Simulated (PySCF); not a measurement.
Structure problem from calculated spectra and properties.

Formula: C7H9FGe.

| Item | Value |
| --- | --- |
| NMR, other nuclei | isotropic shieldings of nuclei other than C and H, by class: 363 (1 F), 1539 (1 Ge) ppm [GIAO KT3/pcSseg-1] |
| UV, first state | lowest singlet excitation: 5.31 eV (234 nm, f = 0.004) [TDDFT CAM-B3LYP/def2-SVPD] |
| Rotational structure | rotational constants A, B, C: 4.258, 0.421, 0.399 GHz [PBE0-D3(BJ)/def2-SVP] |
| Dipole | 1.70 D [CAM-B3LYP/def2-SVPD] |
| 13C NMR | chemical shifts (computed TMS as zero) by class: 130.3 (1 C), 129.1 (2 C), 127.1 (1 C), 124.5 (2 C), 84.8 (1 C) ppm [GIAO KT3/pcSseg-1] |
| UV, strongest line | among the 10 lowest singlet transitions: S5 at 6.83 eV (181 nm, f = 0.944) [TDDFT CAM-B3LYP/def2-SVPD] |
| Triplet | lowest triplet excitation (Tamm–Dancoff): 3.97 eV [TDA CAM-B3LYP/def2-SVPD] |

Gas-phase values; electronic properties from PySCF, density fitting. Levels stand in brackets. One conformer (not necessarily the lowest) at the PBE0-D3(BJ)/def2-SVP geometry, without solvent, vibrations or thermal averaging. Relativistic effects, spin–orbit coupling among them, are left out although an element past zinc is present. NMR values are class means; diastereotopic atoms form classes of their own.

Question: Propose a structure and show how it fits.

Answer: Numbering: `[F:1][CH2:2][c:3]1[cH:4][cH:5][c:6]([GeH3:7])[cH:8][cH:9]1`. 7 carbons fall into 5 classes; from least to most shielded: substituted aromatic carbon [C3] (130.3 ppm), aromatic CH carbon [C5/C8] (129.1 ppm, 2 C), substituted aromatic carbon [C6] (127.1 ppm), aromatic CH carbon [C4/C9] (124.5 ppm, 2 C), sp3 C–F carbon [C2] (84.8 ppm). The other shieldings belong to: 363 ppm, alkyl fluorine [F1]; 1539 ppm, germanium bonded to C and 3 H [Ge7]. By its constants the optimised geometry is an asymmetric top. Structure: `FCc1cc[c]([GeH3])cc1`. Computed isomers that give other values at the same levels: `C=C(C)[C]1=C(F)C=[CH][GeH2]1` (13C chemical shifts (computed TMS as zero) by class: 157.1 (1 C), 139.6 (1 C), 137.0 (1 C), 120.1 (1 C), 111.5 (1 C), 107.9 (1 C), 25.1 (1 C) ppm); `C=C[C]1=CC(F)=[CH][Ge@H]1[CH3]` (13C chemical shifts (computed TMS as zero) by class: 164.3 (1 C), 143.5 (1 C), 132.6 (1 C), 130.4 (1 C), 114.3 (1 C), 88.5 (1 C), -0.9 (1 C) ppm); `C=[C](F)[Ge@H]1[CH]=CC=[C]1C` (13C chemical shifts (computed TMS as zero) by class: 167.8 (1 C), 142.5 (1 C), 137.3 (1 C), 136.0 (1 C), 119.5 (1 C), 103.4 (1 C), 22.6 (1 C) ppm). The assignments are read from this structure; whether some other isomer fits the data as well wasn't checked. NMR values of atoms bound to Ge lack the spin–orbit term that these neighbours bring.

The values belong to the conformer `[F:1][CH2:2][c:3]1[cH:4][cH:5][c:6]([GeH3:7])[cH:8][cH:9]1`: F1–C2–C3–C4 -90°.

Wall times with 18 atoms in the input: KT3/pcSseg-1 NMR shielding (4 runs), 85 s to 3.1 min each; PBE0-D3(BJ)/def2-SVP geometry optimisation, 3.9 min; TDDFT CAM-B3LYP/def2-SVPD, 9.1 min. They ran on one thread of Arm Neoverse N1 or Intel Xeon at 2.5 GHz. Each time covers all that its run computed. The hosts were shared with other jobs.
